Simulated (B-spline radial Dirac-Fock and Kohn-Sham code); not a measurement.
**Scattering functions of U²⁶⁺**

System: uranium as U²⁶⁺ in the configuration 1s2 2s2 2p6 3s2 3p6 3d10 4s2 4p6 4d10 4f14 5s2 5p4.

Input file task.json (cfg lists n, l and occupation; rrms is the nuclear radius in fm):

```json
{"items": [{
  "Z": 92,
  "q": 26,
  "cfg": [[1, 0, 2], [2, 0, 2], [2, 1, 6], [3, 0, 2], [3, 1, 6], [3, 2, 10], [4, 0, 2], [4, 1, 6], [4, 2, 10], [4, 3, 14], [5, 0, 2], [5, 1, 4]],
  "A": 238,
  "rrms": 5.8571,
  "do": ["scatter"],
  "s": [0.0, 0.05, 0.1, 0.15, 0.2, 0.25, 0.3, 0.35, 0.4, 0.45, 0.5, 0.6, 0.7, 0.8, 0.9, 1.0, 1.1, 1.2, 1.4, 1.6, 1.8, 2.0, 2.5, 3.0, 3.5, 4.0, 5.0, 6.0],
  "pz": [0, 0.1, 0.2, 0.3, 0.4, 0.5, 0.6, 0.8, 1.0, 1.2, 1.4, 1.6, 1.8, 2.0, 2.5, 3.0, 4.0, 5.0, 7.0, 10.0, 15.0, 20.0, 30.0, 40.0, 60.0, 100.0],
  "hv_scatter": [1000, 2000, 5000, 20000, 30000, 100000, 200000, 500000]
}]}
```

Run with: `python xray_run.py task.json out`

These are calculated numbers from a B-spline atomic structure program; the model is Dirac-Fock densities. f₀ is the Fourier transform of the spherical electron density, S the Waller-Hartree incoherent function, and s = sin θ/λ. The electron scattering factor follows from the Mott-Bethe formula f_e = 0.023934 Å⁻¹·(Z − f₀)/s².

```csv
s (Å⁻¹),f₀,S,f_e (Å)
0,66.000,0.000,–
0.05,65.857,0.125,250.284
0.1,65.431,0.493,63.590
0.15,64.733,1.086,29.005
0.2,63.780,1.875,16.886
0.25,62.594,2.825,11.261
0.3,61.203,3.901,8.190
0.35,59.636,5.064,6.323
0.4,57.927,6.285,5.097
0.45,56.106,7.536,4.242
0.5,54.206,8.797,3.618
0.6,50.285,11.295,2.773
0.7,46.368,13.711,2.229
0.8,42.605,16.013,1.847
0.9,39.087,18.187,1.563
1,35.862,20.225,1.344
1.1,32.940,22.132,1.168
1.2,30.315,23.919,1.025
1.4,25.876,27.198,0.807
1.6,22.383,30.178,0.651
1.8,19.683,32.935,0.534
2,17.631,35.516,0.445
2.5,14.364,41.229,0.297
3,12.259,45.702,0.212
3.5,10.414,49.006,0.159
4,8.740,51.493,0.125
5,6.345,55.085,0.082
6,5.136,57.593,0.058
```

f₀ starts at the number of electrons, 66, and has fallen to half at s ≈ 1.10 Å⁻¹. The sum of ⟨r²⟩ over the electrons is 7.786 bohr². For an ion f_e diverges as s goes to zero, because of the net charge.
